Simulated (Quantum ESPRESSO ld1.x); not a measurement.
Results of a calculation; reference values are marked as such.
One sound ld1.x (Quantum ESPRESSO 7.5) input for the mendelevium ion Md3+ gives E = -35644.017 hartree in 33 iterations:

```
 &input
    zed=101.0,
    iswitch=1,
    rel=1,
    dft='PBESOL',
    config='[Rn] 5f12',
    verbosity='high',
    prefix='ld1',
    max_out_wfc=37,
    file_charge='ld1.rho',
 /
```

Changed or added lines, one case at a time, and what came of them:

- rmax=6.0: harmless. The energy moves by +2e-05 hartree against the default mesh (-35644.017 hartree).
- dft='HF': refused. The program stops in ld1_setup with "HF not implemented yet": ld1.x has no Hartree-Fock; KLI and OEP are its exact-exchange options.
- config='[Rn] 5f12 2d1': refused. The program stops in el_config with "main/angular quantum number mismatch": l must be smaller than n.
- rel=2 lsd=1: refused. The program stops in ld1_readin with "local spin density and spin-orbit not allowed": spin polarisation goes with rel = 0 or 1 alone.
- dx=0.002: refused. The program stops in do_mesh with "ndmx is too small": the mesh holds 3500 points at most, so dx, xmin and rmax must fit that.
- noscf=.true.: ran as typed. With noscf the program prints the levels of a bare nucleus, with no screening and no total energy; they are not those of the atom.
- xmin=-14.0: usable despite the warning. The mesh starts very near the nucleus, where rounding noise provokes warnings (final residual 4e-09); the energy differs from the default mesh by -0.001545 hartree, which is rather the error of the default start.
